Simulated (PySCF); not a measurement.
# Spinor energies of Rn⁵⁴⁺ (radon, charge +54)

Start: [Ar] 3d10 4s2 4p2; 4p1/2 filled at m_j = -1/2, +1/2. Calculated with PySCF 2.14 in an even-tempered Gaussian basis (16 s from 8.6 bohr⁻², ratio 2.8; 14 p from 11 bohr⁻², ratio 2.8; 8 d from 20 bohr⁻², ratio 2.8; 4 f from 47 bohr⁻², ratio 3): generalised Hartree-Fock with the X2C-1e Hamiltonian and a Gaussian nucleus; one run each with spin-orbit coupling (SO) switched off, then screened by Boettger's factors.

| spinor shell | electrons | ε, spin-free (eV) | ε, screened SO (eV) | weight of nominal j (screened SO) | rms radius, screened SO (bohr) |
| --- | --- | --- | --- | --- | --- |
| 1s1/2 | 2 | -102061.8 | -102000.7 | 1.000 | 0.0169 |
| 2s1/2 | 2 | -21223.0 | -21199.9 | 1.000 | 0.0682 |
| 2p1/2 | 2 | -18490.0 | -20499.3 | 1.000 | 0.0574 |
| 2p3/2 | 4 | -18490.0 | -17729.6 | 1.000 | 0.0662 |
| 3s1/2 | 2 | -7411.0 | -7400.2 | 1.000 | 0.172 |
| 3p1/2 | 2 | -6619.0 | -7096.0 | 1.000 | 0.163 |
| 3p3/2 | 4 | -6619.0 | -6428.6 | 1.000 | 0.180 |
| 3d3/2 | 4 | -5877.6 | -5954.6 | 1.000 | 0.155 |
| 3d5/2 | 6 | -5877.6 | -5813.8 | 1.000 | 0.160 |
| 4s1/2 | 2 | -3543.6 | -3539.9 | 1.000 | 0.358 |
| 4p1/2 | 2 | -3276.9 | -3423.5 | 1.000 | 0.347 |

```json
{"quantity": "E (hartree)", "spin-free": "-21260.63818", "screened SO": "-21322.12146"}
{"quantity": "M_J", "spin-free": "0", "screened SO": "0"}
{"quantity": "⟨J²⟩", "spin-free": "2.001", "screened SO": "0.000"}
{"quantity": "⟨L²⟩", "spin-free": "2.000", "screened SO": "1.414"}
{"quantity": "⟨S²⟩", "spin-free": "2.000", "screened SO": "1.414"}
```

Breit and QED terms are absent; they matter most for the inner s and p1/2 levels.

Densities and radii are taken from the X2C orbitals without a picture-change correction, which distorts them close to the nucleus.

Without spin-orbit coupling the j labels of p, d and f shells carry no meaning; the spin-free column gives the mean over the occupied spinors of each nl shell.

Of two timed runs behind this, the shorter took 7.8 s of wall time and the longer 16 s, on one thread of Arm Neoverse V1. The hosts were shared with other jobs. Work shared with other runs, such as the integrals, isn't counted.
